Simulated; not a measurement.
Sc5+, configuration [Ne] 3s2 3p4. Calculated with a radial shooting solver on a logarithmic mesh with Libxc functionals: Dirac Kohn-Sham, LDA (Slater exchange, Perdew-Wang correlation), spin-unpolarised, spherical densities, finite nucleus; open shells fill j = l - 1/2 first; Fermi nuclear charge, rms radius 3.5459 fm.

Normalised radial functions P(r) = r R(r) (large component), r in bohr:

r           3p1/2
0.006029   0.0046
0.008505   0.0085
0.01209    0.0160
0.01706    0.0296
0.02426    0.0545
0.03421    0.0965
0.04826    0.1644
0.06862    0.2673
0.0968     0.3958
0.1376     0.5212
0.1942     0.5603
0.2761     0.4027
0.3894    -0.0089
0.5493    -0.5766
0.781     -1.0099
1.102     -0.9950
1.567     -0.5917
2.21      -0.1981
3.142     -0.0291

3p1/2: eigenvalue -103.63 eV, 1 radial node at r = 0.387 bohr, <r> = 1.05 bohr, 90 % of the charge inside 1.58 bohr.

The run behind this took 0.07 s of wall time on one thread (processor not recorded).
